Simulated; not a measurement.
Relaxation of [GeH3]+ (intended: bonds Ge1–H2, Ge1–H3, Ge1–H4; all coordinates scaled by 1.25). Method: frozen-core CCSD(T)/def2-TZVP, restricted.

Input:
```yaml
crystal:
  periodic: [false, false, false]
  atoms:
    - { symbol: Ge, position_ang: [-0.0006, 0.0, 0.0003] }
    - { symbol: H, position_ang: [-1.1098, -1.5625, 0.0099] }
    - { symbol: H, position_ang: [-0.7977, 1.7429, -0.0126] }
    - { symbol: H, position_ang: [1.9082, -0.1805, 0.0024] }
basis:
  gaussian: { orbitals: def2-TZVP }
correlation:
  method: ccsd_t
scf:
  omitted_lower_state_checks: [cluster_reference, increment]
total_charge: 1
magnetization:
  spin_polarized: false
relax:
  f_tol: 0.004
  max_steps: 150
  escape_saddle: false
```

Output:

```
[...]
cycle   4  -6.58868895 eV  change    2.2e-3 eV  update   1.8e-3  0.07 s
cycle   5  -6.58910676 eV  change   -4.2e-4 eV  update   4.3e-4  0.06 s
cycle   6  -6.58898489 eV  change    1.2e-4 eV  update   1.4e-4  0.06 s
cycle   7  -6.58898226 eV  change    2.6e-6 eV  update   3.1e-5  0.06 s
cycle   8  -6.58899392 eV  change   -1.2e-5 eV  update   8.9e-6  0.06 s
cycle   9  -6.58899349 eV  change    4.3e-7 eV  update   2.4e-6  0.06 s
perturbative tasks: 0 of 840
perturbative tasks: 42 of 840
perturbative tasks: 84 of 840
perturbative tasks: 126 of 840
perturbative tasks: 168 of 840
perturbative tasks: 210 of 840
perturbative tasks: 252 of 840
perturbative tasks: 294 of 840
perturbative tasks: 336 of 840
perturbative tasks: 378 of 840
perturbative tasks: 420 of 840
perturbative tasks: 462 of 840
perturbative tasks: 504 of 840
perturbative tasks: 546 of 840
perturbative tasks: 588 of 840
perturbative tasks: 630 of 840
perturbative tasks: 672 of 840
perturbative tasks: 714 of 840
perturbative tasks: 756 of 840
perturbative tasks: 798 of 840
perturbative correction -0.17630193 eV, -0.0064789765 hartree
the calculation of the forces begins
relax step   3: F+E_penalty+E_count = -56519.23534838 eV  Δ(F+E_penalty+E_count) = -8.407e-1 eV  max|allowed force component| = 1.433e-1 eV/Å  Δτ_max = 0.1951 Å  (34 SCF iters, accepted)
these checks for a lower state are left out or cut short: starts, cluster_reference, orbital_swaps, neighbouring_geometries, increment
integrals: 0.03 GiB planned
496 factors; integrals over basis functions are off by at most 6.2e-4 eV
mean field: 0.11 GiB planned
mean field evaluation 32: about -56512.4745 eV, gradient 5.7e-1 eV
mean field -56512.47498420 eV, -2076.7951501381 hartree, gradient 3.3e-6 eV, S^2 0.000000; 0 other end points of the search recorded, 0 dependent functions left out
9 core orbitals not correlated
reference -56512.47498420 eV, -2076.7951501381 hartree; 8, 8 occupied and 49, 49 virtual orbitals, 496 factors
densities: 0.14 GiB planned
second order -6.14477460 eV of doubles, -0.00000000 eV of singles
coupled cluster: 0.12 GiB planned
cycle   1  -6.27556222 eV  change   -1.3e-1 eV  update   6.6e-2  0.07 s
cycle   2  -6.56433924 eV  change   -2.9e-1 eV  update   2.1e-2  0.06 s
cycle   3  -6.58843516 eV  change   -2.4e-2 eV  update   8.2e-3  0.06 s
cycle   4  -6.58619279 eV  change    2.2e-3 eV  update   1.7e-3  0.05 s
cycle   5  -6.58660112 eV  change   -4.1e-4 eV  update   4.2e-4  0.06 s
cycle   6  -6.58648136 eV  change    1.2e-4 eV  update   1.3e-4  0.05 s
cycle   7  -6.58647796 eV  change    3.4e-6 eV  update   3.0e-5  0.05 s
cycle   8  -6.58648947 eV  change   -1.2e-5 eV  update   8.6e-6  0.06 s
cycle   9  -6.58648888 eV  change    5.9e-7 eV  update   2.3e-6  0.06 s
perturbative tasks: 0 of 840
perturbative tasks: 42 of 840
perturbative tasks: 84 of 840
perturbative tasks: 126 of 840
perturbative tasks: 168 of 840
perturbative tasks: 210 of 840
perturbative tasks: 252 of 840
perturbative tasks: 294 of 840
perturbative tasks: 336 of 840
perturbative tasks: 378 of 840
perturbative tasks: 420 of 840
perturbative tasks: 462 of 840
perturbative tasks: 504 of 840
perturbative tasks: 546 of 840
perturbative tasks: 588 of 840
perturbative tasks: 630 of 840
perturbative tasks: 672 of 840
perturbative tasks: 714 of 840
perturbative tasks: 756 of 840
perturbative tasks: 798 of 840
perturbative correction -0.17557712 eV, -0.0064523403 hartree
the calculation of the forces begins
relax step   4: F+E_penalty+E_count = -56519.23705021 eV  Δ(F+E_penalty+E_count) = -1.702e-3 eV  max|allowed force component| = 2.147e-2 eV/Å  Δτ_max = 0.0093 Å  (28 SCF iters, accepted)
these checks for a lower state are left out or cut short: starts, cluster_reference, orbital_swaps, neighbouring_geometries, increment
integrals: 0.03 GiB planned
496 factors; integrals over basis functions are off by at most 6.1e-4 eV
mean field: 0.11 GiB planned
mean field -56512.47456239 eV, -2076.7951346367 hartree, gradient 8.4e-7 eV, S^2 0.000000; 0 other end points of the search recorded, 0 dependent functions left out
9 core orbitals not correlated
reference -56512.47456239 eV, -2076.7951346367 hartree; 8, 8 occupied and 49, 49 virtual orbitals, 496 factors
densities: 0.14 GiB planned
second order -6.14456979 eV of doubles, -0.00000000 eV of singles
coupled cluster: 0.12 GiB planned
cycle   1  -6.27566715 eV  change   -1.3e-1 eV  update   6.6e-2  0.07 s
cycle   2  -6.56467319 eV  change   -2.9e-1 eV  update   2.1e-2  0.07 s
cycle   3  -6.58878058 eV  change   -2.4e-2 eV  update   8.2e-3  0.06 s
cycle   4  -6.58654567 eV  change    2.2e-3 eV  update   1.7e-3  0.07 s
cycle   5  -6.58695518 eV  change   -4.1e-4 eV  update   4.2e-4  0.08 s
cycle   6  -6.58683545 eV  change    1.2e-4 eV  update   1.3e-4  0.08 s
cycle   7  -6.58683223 eV  change    3.2e-6 eV  update   3.0e-5  0.08 s
cycle   8  -6.58684340 eV  change   -1.1e-5 eV  update   8.6e-6  0.07 s
cycle   9  -6.58684318 eV  change    2.2e-7 eV  update   2.3e-6  0.08 s
perturbative tasks: 0 of 840
perturbative tasks: 42 of 840
perturbative tasks: 84 of 840
perturbative tasks: 126 of 840
perturbative tasks: 168 of 840
perturbative tasks: 210 of 840
perturbative tasks: 252 of 840
perturbative tasks: 294 of 840
perturbative tasks: 336 of 840
perturbative tasks: 378 of 840
perturbative tasks: 420 of 840
perturbative tasks: 462 of 840
perturbative tasks: 504 of 840
perturbative tasks: 546 of 840
perturbative tasks: 588 of 840
perturbative tasks: 630 of 840
perturbative tasks: 672 of 840
perturbative tasks: 714 of 840
perturbative tasks: 756 of 840
perturbative tasks: 798 of 840
perturbative correction -0.17568313 eV, -0.0064562358 hartree
the calculation of the forces begins
relax step   5: F+E_penalty+E_count = -56519.23708869 eV  Δ(F+E_penalty+E_count) = -3.849e-5 eV  max|allowed force component| = 3.205e-3 eV/Å  Δτ_max = 0.0014 Å  (29 SCF iters, accepted)
these checks for a lower state are left out or cut short: cluster_reference, increment
integrals: 0.03 GiB planned
496 factors; integrals over basis functions are off by at most 6.1e-4 eV
mean field: 0.11 GiB planned
mean field -56512.47456239 eV, -2076.7951346367 hartree, gradient 8.4e-7 eV, S^2 0.000000; 1 other end points of the search recorded, 0 dependent functions left out
9 core orbitals not correlated
reference -56512.47456239 eV, -2076.7951346367 hartree; 8, 8 occupied and 49, 49 virtual orbitals, 496 factors
densities: 0.14 GiB planned
second order -6.14456979 eV of doubles, -0.00000000 eV of singles
coupled cluster: 0.12 GiB planned
cycle   1  -6.27566715 eV  change   -1.3e-1 eV  update   6.6e-2  0.07 s
cycle   2  -6.56467319 eV  change   -2.9e-1 eV  update   2.1e-2  0.06 s
cycle   3  -6.58878057 eV  change   -2.4e-2 eV  update   8.2e-3  0.06 s
cycle   4  -6.58654568 eV  change    2.2e-3 eV  update   1.7e-3  0.07 s
cycle   5  -6.58695520 eV  change   -4.1e-4 eV  update   4.2e-4  0.06 s
cycle   6  -6.58683544 eV  change    1.2e-4 eV  update   1.3e-4  0.06 s
cycle   7  -6.58683223 eV  change    3.2e-6 eV  update   3.0e-5  0.06 s
cycle   8  -6.58684340 eV  change   -1.1e-5 eV  update   8.6e-6  0.05 s
cycle   9  -6.58684314 eV  change    2.5e-7 eV  update   2.3e-6  0.06 s
perturbative tasks: 0 of 840
perturbative tasks: 42 of 840
perturbative tasks: 84 of 840
perturbative tasks: 126 of 840
perturbative tasks: 168 of 840
perturbative tasks: 210 of 840
perturbative tasks: 252 of 840
perturbative tasks: 294 of 840
perturbative tasks: 336 of 840
perturbative tasks: 378 of 840
perturbative tasks: 420 of 840
perturbative tasks: 462 of 840
perturbative tasks: 504 of 840
perturbative tasks: 546 of 840
perturbative tasks: 588 of 840
perturbative tasks: 630 of 840
perturbative tasks: 672 of 840
perturbative tasks: 714 of 840
perturbative tasks: 756 of 840
perturbative tasks: 798 of 840
perturbative correction -0.17568312 eV, -0.0064562356 hartree
the calculation of the forces begins
Total energy: -56519.23708865 eV, -2077.0436528931 hartree
Atom 0 at    -0.000024    -0.000015     0.000042 Å, force     0.000273    -0.000064    -0.000384 eV/Å
Atom 1 at    -0.879822    -1.238265     0.007911 Å, force     0.001664     0.002942     0.000109 eV/Å
Atom 2 at    -0.632282     1.381115    -0.009919 Å, force     0.001127    -0.003205     0.000151 eV/Å
Atom 3 at     1.512228    -0.142936     0.001966 Å, force    -0.003064     0.000328     0.000124 eV/Å
Dipole moment:    -0.000034     0.000007     0.000018 e Å
Checks for a lower state left out: cluster_reference, increment
```

Vibrations at the relaxed geometry, end of the output:

```
perturbative tasks: 294 of 840
perturbative tasks: 336 of 840
perturbative tasks: 378 of 840
perturbative tasks: 420 of 840
perturbative tasks: 462 of 840
perturbative tasks: 504 of 840
perturbative tasks: 546 of 840
perturbative tasks: 588 of 840
perturbative tasks: 630 of 840
perturbative tasks: 672 of 840
perturbative tasks: 714 of 840
perturbative tasks: 756 of 840
perturbative tasks: 798 of 840
perturbative correction -0.17568310 eV, -0.0064562349 hartree
the calculation of the forces begins
Total energy: -56519.23709930 eV, -2077.0436532844 hartree
Atom 0 at    -0.000024    -0.000015     0.000043 Å, force     0.000272    -0.000063    -0.000385 eV/Å
Atom 1 at    -0.879822    -1.238265     0.007911 Å, force     0.001673     0.002954     0.000109 eV/Å
Atom 2 at    -0.632282     1.381115    -0.009919 Å, force     0.001134    -0.003219     0.000151 eV/Å
Atom 3 at     1.512228    -0.142936     0.001966 Å, force    -0.003079     0.000329     0.000124 eV/Å
Dipole moment:    -0.000034     0.000007     0.000018 e Å
Vibrations: 797.12 861.33 861.40 2227.53 2286.17 2286.20 cm⁻¹, zero-point energy 0.577750 eV
Checks for a lower state left out: cluster_reference, increment
```

Outcome: the intended bonds are there; minimum. Bonds are judged by distance (1.2 times the sum of covalent radii, 1.32 for bridging hydrogen, 1.5 where pieces are held stiffly; atoms across a flat four-ring of two O, N, S or halogen bridges, and doubly bridged s-block atoms, are not joined).
